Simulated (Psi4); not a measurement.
Psi4 was given this input:
```
memory 2 GB

molecule {
0 1
  C     2.13708071    0.41199551    0.99561250
  C     1.28473866    0.20581225    0.18189963
  C     0.22856165   -0.05940597   -0.77738870
  C    -1.00493156   -0.55185694   -0.07744091
  C    -2.18403757    0.03294560   -0.15856264
  H     2.89327591    0.60152058    1.69715367
  H     0.00992911    0.85361780   -1.33785592
  H     0.58189043   -0.82377427   -1.47912033
  H    -0.86656450   -1.43893353    0.52673530
  H    -2.33966614    0.92118115   -0.74982896
  H    -3.04733614   -0.35055457    0.35819707
}

set basis def2-sv(p)
set freeze_core true

energy('mp2')
print_variables()
```

Q: Give the MP2 correlation energy at the level Psi4 with MP2/def2-SV(P).

A: -0.6119 Eh

Q: What number of basis functions does MP2/def2-SV(P) give?

A: 82

Q: What is the computed nuclear repulsion energy (MP2/def2-SV(P))?

A: 141.0285 Eh

Q: What is the computed total energy (MP2/def2-SV(P))?

A: -193.1932 Eh
